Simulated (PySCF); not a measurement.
Species: C5H7BrO.
Structure used (GFN2-xTB), in Å, numbered top down from 1:
```
atom  x, y, z in Å
C1     2.0227   -0.4558    0.0079
C2     0.5894   -0.7689   -0.2109
C3    -0.4564    0.0591   -0.0206
C4    -1.8630   -0.3769   -0.2860
C5    -0.1894    1.4053    0.4554
O6     0.8495    1.9327    0.6846
Br7   -1.8241    2.5029    0.7659
H8     2.1957   -0.1379    1.0365
H9     2.3302    0.3805   -0.6208
H10    2.6468   -1.3172   -0.2111
H11    0.3682   -1.7691   -0.5618
H12   -2.4621   -0.3274    0.6220
H13   -2.3315    0.2701   -1.0259
H14   -1.8767   -1.3978   -0.6574
```

The closed-shell SCF was solved with PySCF and density fitting under several settings on one GFN2-xTB geometry (grid level 2 and gas phase unless stated).

```csv
settings,basis functions,SCF cycles,E (Eh),HOMO (eV),LUMO (eV),dipole (D)
PBE0/pcSseg-1,178,13,-2843.1964,-7.85,-2.13,3.74
PBE0/def2-SVPD,220,13,-2843.0119,-7.89,-2.21,3.77
"PBE0/3-21G, IEF-PCM acetonitrile, grid level 3, energy threshold 1e-07 Eh",90,9,-2829.6474,-7.64,-1.67,4.67
PBE0/3-21G,90,13,-2829.6409,-7.44,-1.73,3.66
```

**Question.** Estimate the row for these settings: HSE06/3-21G, energy threshold 1e-11 Eh, level shift 0.3 Eh.

**Answer.** 
```csv
settings,basis functions,SCF cycles,E (Eh),HOMO (eV),LUMO (eV),dipole (D)
"HSE06/3-21G, energy threshold 1e-11 Eh, level shift 0.3 Eh",90,19,-2829.6500,-7.02,-2.10,3.64
```

**Question.** Over all rows, what range does the HOMO–LUMO gap span?

**Answer.** From 4.92 eV (HSE06/3-21G, energy threshold 1e-11 Eh, level shift 0.3 Eh) to 5.97 eV (PBE0/3-21G, IEF-PCM acetonitrile, grid level 3, energy threshold 1e-07 Eh). The functional of the narrowest has 25 % exact exchange at short range alone, that of the widest 25 % exact exchange.

**Question.** And the dipole moment?

**Answer.** From 3.64 D (HSE06/3-21G, energy threshold 1e-11 Eh, level shift 0.3 Eh) to 4.67 D (PBE0/3-21G, IEF-PCM acetonitrile, grid level 3, energy threshold 1e-07 Eh); the largest is 1.28 times the smallest, and the median is 3.74 D.

**Question.** Compare two rows with the functional PBE0: PBE0/pcSseg-1 and PBE0/def2-SVPD. Which energy is lower, and by how much?

**Answer.** PBE0/pcSseg-1 (178 functions) lies 0.1845 Eh or 116 kcal/mol below PBE0/def2-SVPD (220 functions). The smaller set gives the lower energy; the two sets aren't nested, so the variational bound doesn't order them by size.

Cycle counts include a coarse-grid stage where the run had one. The structure is a single GFN2-xTB conformer; no vibrational corrections.

Wall times with 14 atoms in the input: PBE0/3-21G NMR shielding (2 runs), 7.8 to 10 s each; HSE06/3-21G indirect spin-spin coupling, 21 s; TDDFT PBE0/def2-SVPD, 36 s; PBE0/pcSseg-1 NMR shielding, 90 s. They ran on one thread of AMD EPYC 7R13 or Arm Neoverse V2 (where recorded). The times give a sense of scale, and aren't a controlled comparison. Some hosts were shared with other jobs.
